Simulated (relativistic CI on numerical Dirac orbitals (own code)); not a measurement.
**Radial parameters of Og40+**

Calculated at this level of theory: Dirac-Coulomb-Breit CI, orbitals from a KLI potential per configuration, model QED, unscaled Slater integrals (own radial code, finite nucleus).

Slater integrals F^k, G^k are unscaled and averaged over j, outside the closed core [Kr] 4d10 4f14; ζ comes from projecting the Hamiltonian with its Breit term on Σ l·s of the shell.

- 5s2 5p6 5d9 5f: ζ(5d) = 164900, F^2(5d,5f) = 203550, F^4(5d,5f) = 139630, G^1(5d,5f) = 249570, G^3(5d,5f) = 161790, G^5(5d,5f) = 118970, ζ(5f) = 31402 cm⁻¹; <r>(5d) = 0.4885, <r^2>(5d) = 0.2688, <r>(5f) = 0.5103, <r^2>(5f) = 0.2955 (bohr units).
- 5s2 5p6 5d9 6s: ζ(5d) = 165570, G^2(5d,6s) = 62787 cm⁻¹; <r>(5d) = 0.4877, <r^2>(5d) = 0.2681, <r>(6s) = 0.6729, <r^2>(6s) = 0.5034 (bohr units).
- 5s2 5p6 5d9 5g: ζ(5d) = 164800, F^2(5d,5g) = 205450, F^4(5d,5g) = 137230, G^2(5d,5g) = 170070, G^4(5d,5g) = 125060, G^6(5d,5g) = 96576, ζ(5g) = 4232.9 cm⁻¹; <r>(5d) = 0.4885, <r^2>(5d) = 0.2689, <r>(5g) = 0.5193, <r^2>(5g) = 0.302 (bohr units).

Averages of the first 8 configurations, taken without configuration mixing, which lowers the lowest level and can move excited configurations by several eV; other configurations of the list can lie among them:

| Configuration | Parity | States | Average energy above the lowest level (eV) |
| --- | --- | --- | --- |
| 5s2 5p6 5d10 | even | 1 | 0.0 |
| 5s2 5p6 5d9 5f | odd | 140 | 260.8 |
| 5s2 5p6 5d9 6s | even | 20 | 302.3 |
| 5s2 5p6 5d9 5g | even | 180 | 514.3 |
| 5s2 5p5 5d10 5f | even | 84 | 609.0 |
| 5s2 5p6 5d9 6p | odd | 60 | 460.0 |
| 5s2 5p5 5d10 5g | odd | 108 | 862.7 |
| 5s 5p6 5d10 5f | odd | 28 | 969.9 |

The run behind this took 0.66 s (wall time) on one thread of Intel Xeon Platinum 8488C (Sapphire Rapids). The host was shared, so the time is rough.
